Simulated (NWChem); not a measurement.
System meant: C2H5BFN; SMILES of its parts BF.CC#N

Here is an NWChem input.

```
start job
memory heap 200 mb stack 900 mb global 1100 mb
geometry units angstroms noautoz
  B      0.778728    -1.530702    -0.043954
  H      1.394909    -1.628274     1.027815
  H      1.527549    -1.498085    -1.032058
  F     -0.333248    -2.361116    -0.167919
  C     -0.595279     2.439907     0.112399
  C     -0.132045     1.067428     0.058420
  N      0.243466    -0.033996     0.014928
  H     -1.702727     2.459930     0.067501
  H     -0.194269     3.017698    -0.744649
  H     -0.269728     2.920785     1.056826
end
basis spherical
  * library def2-svp
end
dft
  odft
  mult 2
  xc b3lyp
  iterations 150
  mulliken
end
task dft energy
```

End of the output:

```
                                 NWChem DFT Module
                                 -----------------

 Summary of "ao basis" -> "ao basis" (spherical)
 ------------------------------------------------------------------------------
       Tag                 Description            Shells   Functions and Types
 ---------------- ------------------------------  ------  ---------------------
 B                          def2-svp                 6       14   3s2p1d
 H                          def2-svp                 3        5   2s1p
 F                          def2-svp                 6       14   3s2p1d
 C                          def2-svp                 6       14   3s2p1d
 N                          def2-svp                 6       14   3s2p1d

 Summary of "ao basis" -> "ao basis" (spherical)
 ------------------------------------------------------------------------------
       Tag                 Description            Shells   Functions and Types
 ---------------- ------------------------------  ------  ---------------------
 B                          def2-svp                 6       14   3s2p1d
 H                          def2-svp                 3        5   2s1p
 F                          def2-svp                 6       14   3s2p1d
 C                          def2-svp                 6       14   3s2p1d
 N                          def2-svp                 6       14   3s2p1d

  number of electrons :                   38
  multiplicity        :                    2
 ------------------------------------------------------------------------
  no. of electrons and multiplicity not compatible                  38
 ------------------------------------------------------------------------
 ------------------------------------------------------------------------
  current input line :
    25: task dft energy
 ------------------------------------------------------------------------
 ------------------------------------------------------------------------
 There is an error in the input file
 ------------------------------------------------------------------------
 For more information see the NWChem manual at https://nwchemgit.github.io

0: no. of electrons and multiplicity not compatible:Received an Error in Communication
```

Question: What is wrong, and how is it mended?

Answer: The program refused the input. Cause: the multiplicity doesn't fit the number of electrons (an even count wants an odd multiplicity, and the reverse). This input runs:
```
start job
memory heap 200 mb stack 900 mb global 1100 mb
geometry units angstroms noautoz
  B      0.778728    -1.530702    -0.043954
  H      1.394909    -1.628274     1.027815
  H      1.527549    -1.498085    -1.032058
  F     -0.333248    -2.361116    -0.167919
  C     -0.595279     2.439907     0.112399
  C     -0.132045     1.067428     0.058420
  N      0.243466    -0.033996     0.014928
  H     -1.702727     2.459930     0.067501
  H     -0.194269     3.017698    -0.744649
  H     -0.269728     2.920785     1.056826
end
basis spherical
  B library def2-svp
  H library def2-svp
  F library def2-svp
  C library def2-svp
  N library def2-svp
end
dft
  xc b3lyp
  iterations 150
  mulliken
end
task dft energy
```
It converges to -258.50385 Ha (B3LYP/def2-SVP).
